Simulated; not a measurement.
Program: an electronic-structure code. Geometries: PBE0-D4/def2-TZVP. ΔE: electronic, gas phase. CBS: MP2 limit from def2 TZ/QZ plus the TZ coupled-cluster correction, frozen cores. This one scheme is used for every species, atoms too. Open shells (•) are unrestricted, without spin–orbit coupling. Spin–orbit coupling would lower the free atoms: a little for C, Cl, Si. One conformer a species, not always the lowest.

`N[Si@H](Cl)/C=C\[Si@@H](N)Cl` → 2 C• + 2 Cl• + 8 H• + 2 N• + 2 Si•  (atomization)

`N[Si@H](Cl)/C=C\[Si@@H](N)Cl`:

Cartesian coordinates in Å:
```
N -0.226 -1.478 1.521
Si 0.929 -0.239 1.584
Cl 0.243 1.533 2.447
C 1.640 0.259 -0.067
C 1.077 0.379 -1.273
Si -0.708 0.154 -1.727
N -1.696 0.483 -0.371
Cl -1.025 1.415 -3.340
H -0.341 -2.089 2.313
H -1.091 -1.299 1.033
H 2.031 -0.701 2.457
H 2.709 0.480 -0.003
H 1.719 0.678 -2.103
H -1.061 -1.197 -2.217
H -2.688 0.313 -0.437
H -1.513 1.308 0.183
```

| species | SCS-MP2/def2-TZVPP energy (Eh) |
| --- | --- |
| `N[Si@H](Cl)/C=C\[Si@@H](N)Cl` | -1687.81161 |
| C• | -37.76105 |
| Cl• | -459.63520 |
| H• | -0.49981 |
| N• | -54.49155 |
| Si• | -288.90966 |

Question: Work out ΔE.

Answer: ΔE = 8 × (-0.49981) + 2 × (-37.76105) + 2 × (-459.63520) + 2 × (-54.49155) + 2 × (-288.90966) − (-1687.81161) = 2.21821 Eh = +1391.9 kcal/mol. CCSD(T)/CBS gives +1416.5 kcal/mol.

Largest T1 diagnostic among the species: 0.012.

From r2SCAN to r2SCAN0 (25 % exact exchange), in def2-TZVPP and without D4, ΔE moves by −21.3 kcal/mol: exact exchange takes away binding that semilocal exchange gives to molecules. At CCSD(T), def2-SVP lies −107.3 kcal/mol from the extrapolated value and def2-TZVPP −45.3 kcal/mol: correlation converges slowly with the basis, and small sets miss more of it in the bonded molecule than in its fragments. Leaving LDA and LC-ωPBE aside and taking each functional with its dispersion term where it has one, the values, not all of them listed here, spread over 62.0 kcal/mol, from BHLYP-D4 to PBE-D4. LDA lies +185.9 kcal/mol from PBE without D4, its usual overbinding.

For atomizations the MP2-based limit and the directly extrapolated one differ by several kJ/mol either way, and by 10 to 25 for some Ge, Se and Sn compounds, so smaller differences from it don't rank the levels.

Wall times of runs on species here (16 atoms): CCSD(T)/def2-SVP single point, 12 s; BHLYP-D4/def2-TZVPP single point, 15 s; LC-wPBE/def2-TZVPP single point, 18 s; CCSD(T)/def2-TZVPP single point, 29 s; PBE0-D4/def2-TZVP relaxation, 2.6 min; PBE0-D4/def2-TZVP vibrational analysis, 3.2 min. They ran on one NVIDIA H100 GPU, with 3 threads (processor not recorded). Some GPUs were shared, so the times are rough. The program was a development build.
